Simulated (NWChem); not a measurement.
```json
[
 {"": "A", "SMILES": "[HfH3][Br]", "formula": "HfH3Br", "geometry optimised at": "PBE-D3(BJ)/def2-SVP"},
 {"": "B", "SMILES": "[CH3][Al]([NH2])[Cl]", "formula": "CH5AlClN", "geometry optimised at": "PBE-D3(BJ)/def2-SVP"},
 {"": "C", "SMILES": "[PH3]->[Ag][Br]", "formula": "AgPH3Br", "geometry optimised at": "PBE0/def2-SVP"},
 {"": "D", "SMILES": "[NH]=[V]([OH])([F])[F]", "formula": "VNH2OF2", "geometry optimised at": "PBE0/def2-SVP"}
]
```

Rank by dipole moment, lowest first, as NWChem gives it at PBE/def2-TZVP; def2 core potentials past Kr. Flexible species stand in one conformer each, which need not be the lowest.

A (0.26 D), B (2.36 D), D (3.34 D), C (7.95 D)
